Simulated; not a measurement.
Basis-set extrapolation for CH4F2OSi2 (`FC1(F)O[SiH2][SiH2]1`) (PBE0-D4/def2-TZVP geometry, frozen core). Multiplicity 1, RHF reference.

```
                      def2-TZVPP   def2-QZVPP
                 HF  -891.969978  -892.001606
    MP2 correlation    -1.120873    -1.217466
CCSD(T) correlation    -1.199442      not run
```

Energies in hartree. Use E(X) = E(∞) + A·exp(−7.88·√X) for Hartree–Fock and E(X) = E(∞) + B·X^(−2.97) for correlation, with X = 3 and 4, and add CCSD(T) minus MP2 of the smaller set to the MP2 limit.

What is the CCSD(T) energy at the basis-set limit?

HF limit: -892.001606 + (-0.031628) × 0.13774 = -892.00596. MP2 limit: -1.217466 + (-0.096593) × 0.74074 = -1.28902. Higher-order term: -1.199442 − (-1.120873) = -0.07857. Total: -893.37355 hartree, 5.55 eV below CCSD(T)/def2-TZVPP.

Wall-clock times of runs on this molecule (10 atoms): PBE0-D4/def2-TZVPP single point, 3.8 s; CCSD(T)/def2-TZVPP single point, 5 min. They ran on 4 threads of Arm Neoverse V1. The hosts were shared with other jobs. The program was a development build.
